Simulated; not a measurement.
Results of a calculation; reference values are marked as such.
Polarisability of neutral polonium, [Hg] 6p4, at imaginary frequency. Code: a radial shooting solver on a logarithmic mesh with Libxc functionals. Model: scalar-relativistic Kohn-Sham, LDA (Slater exchange, Perdew-Wang correlation), spin-polarised, spherical densities, finite nucleus; open shells are filled with parallel spins first (spin-orbit coupling, left out, can overturn this in heavy ions); Fermi nuclear charge, rms radius 5.5628 fm. Response by self-consistent Sternheimer equations with the Hartree and adiabatic LDA kernel, the relativistic mass of each level held fixed and spin-orbit coupling left out.

w (hartree)  alpha1(iw) (bohr^3)
0.00266                    48.34
0.0143                     48.22
0.0360                     47.57
0.0697                     45.61
0.118                      41.49
0.186                      35.02
0.280                      27.14
0.413                      19.36
0.605                      12.83
0.892                      8.023
1.35                       4.772
2.12                       2.651
3.59                       1.277
6.94                      0.4679
17.5                      0.1087

Static values: alpha1 = 48.35 bohr^3 (7.164 angstrom^3; uncoupled 75.91). Recommended static value: 44 bohr^3 (Schwerdtfeger and Nagle, 2023 table).

The calculation behind this took 2.2 s of wall time on one thread (processor not recorded).
